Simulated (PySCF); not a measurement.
Predicted microwave data (PBE0/pcSseg-1 in PySCF (dipole) on a GFN2-xTB geometry, gas phase) for one isomer of C4H10O3:

* Rotational constants: A = 3081, B = 2302, C = 1525 MHz
* Dipole components: |μa| = 1.21 D, |μb| = 1.58 D, |μc| = 1.49 D
* Inertial defect: -52.14 u·Å²
* κ: 0.00

Question: Which candidate fits, each taken in the one conformer that was computed?
A. `[CH3:1][O:2][CH:3]([O:4][CH3:5])[O:6][CH3:7]` with C1–O2–C3–O4 -67°, O2–C3–O4–C5 -65°, O2–C3–O6–C7 -65° (trimethoxymethane)
B. `[CH3:1][O:2][CH:3]([CH2:4][OH:5])[O:6][CH3:7]` with C1–O2–C3–C4 -175°, O2–C3–C4–O5 -70°, C3–C4–O5–H 43°, O2–C3–O6–C7 -176°

Answer: B. It is COC(CO)OC, an asymmetric top, point group C1. The candidates at the same level (rigid rotor, commonest isotopes):

```json
{"SMILES": "COC(OC)OC", "A (MHz)": "3087", "B (MHz)": "2466", "C (MHz)": "1569", "μa (D)": "0.02", "μb (D)": "1.30", "μc (D)": "0.06", "Δ (u·Å²)": "-46.60", "point group": "C1", "rotor": "asymmetric top"}
{"SMILES": "COC(CO)OC", "A (MHz)": "3081", "B (MHz)": "2302", "C (MHz)": "1525", "μa (D)": "1.21", "μb (D)": "1.58", "μc (D)": "1.49", "Δ (u·Å²)": "-52.14", "point group": "C1", "rotor": "asymmetric top"}
```

`COC(OC)OC` has B 7 % too high. No structure here is proved a minimum.

Of two timed runs behind this (PBE0/pcSseg-1 NMR shielding; inputs of 17 atoms), the shorter took 17 s of wall time and the longer 53 s, on one thread of Intel Xeon Platinum 8259CL (where recorded). Some hosts were shared with other jobs.
